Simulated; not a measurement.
Input (FCI/STO-3G):

Input:
```yaml
crystal:
  periodic: [false, false, false]
  atoms:
    - {symbol: Cl, position_ang: [-0.00000000, -0.00000000, -1.61347186]}
    - {symbol: B, position_ang: [0.00000000, 0.00000000, 0.00000000]}
    - {symbol: Cl, position_ang: [0.00000000, 0.00000000, 1.61347186]}
basis:
  gaussian:
    orbitals: STO-3G
total_charge: 1
magnetization: {spin_polarized: false}
correlation: {method: fci, electrons: outside_noble_gas}
```

Output:

```
Functional definition: HF
integrals: 0.00 GiB planned
387 factors; integrals over basis functions are off by at most 3.7e-8 eV
mean field: 0.07 GiB planned
mean field evaluation 1: about -25392.4336 eV, gradient 2.9e1 eV
mean field evaluation 2: about -25392.4417 eV, gradient 2.9e1 eV
mean field evaluation 4: about -25395.8357 eV, gradient 1.0e0 eV
mean field evaluation 8: about -25395.8399 eV, gradient 3.8e-6 eV
mean field -25395.83986807 eV, -933.2799012329 hartree, gradient 1.8e-6 eV, S^2 0.000000; 0 other end points of the search recorded, 0 dependent functions left out
11 core orbitals not correlated
reference -25395.83986807 eV, -933.2799012329 hartree; 8, 8 occupied and 4, 4 virtual orbitals, 387 factors
configuration interaction: 0.04 GiB planned
state -25398.31674789 eV, -933.3709248877 hartree
Total energy: -25398.31674789 eV, -933.3709248877 hartree
```
